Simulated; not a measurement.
Reactions of `C[SiH](F)[ZnH]`.

Computed with an electronic-structure code on PBE0-D4/def2-TZVP structures; ΔE is electronic, products minus reactants. CCSD(T)/CBS is the MP2 limit (def2-TZVPP, def2-QZVPP) plus CCSD(T) − MP2 in def2-TZVPP, frozen cores. This one scheme is used for every species. DFT in def2-TZVPP. For Br outer-core shells are correlated without core-valence functions, which leaves a few kJ/mol of doubt a bond. Scalar relativity is left out up to krypton. One conformer a species, not always the lowest.

```tsv
reaction	ωB97M-V (kJ/mol)	CCSD/CBS(def2) (kJ/mol)	CCSD(T)/CBS(def2) (kJ/mol)
`C[SiH](F)[ZnH]` + `BBO` → `BBO[SiH](C)F` + `[ZnH2]`	-107	-108	-106
`C[SiH](F)[ZnH]` + `C=C=C` → `C=C=[CH][ZnH]` + `C[SiH2]F`	-8	-9	-11
`C[SiH](F)[ZnH]` + HBr → `C[SiH](F)Br` + `[ZnH2]`	-104	-102	-102
`C[SiH](F)[ZnH]` + `N[SiH3]` → `C[SiH](F)N[SiH3]` + `[ZnH2]`	-81	-78	-78
`C[SiH](F)[ZnH]` + PH₃ → `C[SiH](F)P` + `[ZnH2]`	-15	-13	-15
`C[SiH](F)[ZnH]` + `O[SiH2]F` → `F[SiH2][O][ZnH]` + `C[SiH2]F`	-76	-87	-85
`C[SiH](F)[ZnH]` + `CCCCF` → `CC[CH2][ZnH]` + `C[SiH](F)CF`	24	25	23
`C[SiH](F)[ZnH]` + H₂S → `C[SiH](F)S` + `[ZnH2]`	-66	-62	-63
`C[SiH](F)[ZnH]` + `OCF` → `FC[O][ZnH]` + `C[SiH2]F`	-61	-67	-66
`C[SiH](F)[ZnH]` + H₂ → `[ZnH2]` + `C[SiH2]F`	-17	-18	-14
```

Largest T1 diagnostic: 0.016, for `[ZnH2]`.

Wall times of runs on species here (2 to 14 atoms): PBE0-D4/def2-TZVPP single point (23 runs), 0.05 to 4.6 s each; PBE0-D4/def2-TZVP vibrational analysis (18 runs), 0.15 s to 3.7 min each. They ran on 2 to 4 threads of various AMD EPYC, Arm Neoverse and Intel Xeon processors (where recorded). Some hosts were shared, and the program was a development build.
